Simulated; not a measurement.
Cost and result up the ladder for Ga(TeMe2)F3 (C₂H₆F₃GaTe) (13 atoms). Charge 0, multiplicity 1. Geometry: PBE-D4/def2-SVP.

```xyz
13

Ga    0.5918    1.8522    0.5260
Te   -0.6313    0.2085   -1.2646
C    -1.7382   -0.6833    0.3767
C     1.0814   -1.1060   -1.0278
H    -1.0513   -0.6656    1.2426
H    -2.0456   -1.7059    0.0948
H    -2.6217   -0.0455    0.5631
H     1.3337   -1.0754    0.0479
H     0.8185   -2.1195   -1.3782
H     1.9033   -0.6768   -1.6296
F    -0.5858    3.0723    1.0399
F     2.0530    2.3949   -0.3228
F     0.8923    0.5501    1.7320
```

The program on 4 threads of Arm Neoverse V1 on a shared host. Times are rough, and most runs start from the orbitals of an earlier one. ωB97X-V/def2-TZVP serves as the yardstick here, not as an exact answer. Differences are given only for rows in sets of like size (and for xTB, whose basis is part of the method), since another set adds its own error. Binding counts from free atoms at the same level (Ga doublet, Te triplet, C triplet, H doublet, F doublet; other spins of the atoms weren't run), without zero-point energy or a counterpoise term.

In the def2 sets Te takes a core potential; there is no spin–orbit coupling. HSE06 is defined as in plane-wave codes, on full-range PBE exchange. Correlated methods freeze 18 core orbitals; core or outer-core shells of Ga, Te are correlated, in sets that lack core-valence functions. The rows differ in basis, and correlated rows in double-zeta sets carry the largest basis error.

Correlated methods converge slowly with the basis, most of all in double-zeta sets.

| level | functions | wall time |
| --- | --- | --- |
| PBE-D4/def2-SVP | 158 | 1.9 s |
| PBE0-D4/def2-SVP | 158 | 3.6 s |
| PBE-D4/def2-TZVP | 289 | 4 s |
| PBE0-D4/def2-TZVP | 289 | 8.5 s |
| HSE06-D4/def2-TZVP | 289 | 8.5 s |
| r2SCAN-D4/def2-TZVP | 289 | 9 s |
| MP2/def2-TZVP | 289 | 9.5 s |
| BHLYP-D4/def2-TZVP (with forces) | 289 | 13 s |
| ωB97X-V/def2-TZVP | 289 | 18 s |
| CCSD(T)/def2-SVP | 158 | 95 s |

Q: Estimate what each level gives for the binding energy per atom (eV).

A: 
```csv
level,binding energy per atom (eV),difference from ωB97X-V/def2-TZVP (eV)
PBE-D4/def2-SVP,3.77,–
PBE0-D4/def2-SVP,3.67,–
PBE-D4/def2-TZVP,3.74,0.07
PBE0-D4/def2-TZVP,3.65,-0.02
HSE06-D4/def2-TZVP,3.65,-0.02
r2SCAN-D4/def2-TZVP,3.68,0.01
MP2/def2-TZVP,3.66,-0.01
BHLYP-D4/def2-TZVP (with forces),3.52,-0.15
ωB97X-V/def2-TZVP,3.67,0.00
CCSD(T)/def2-SVP,3.48,–
```
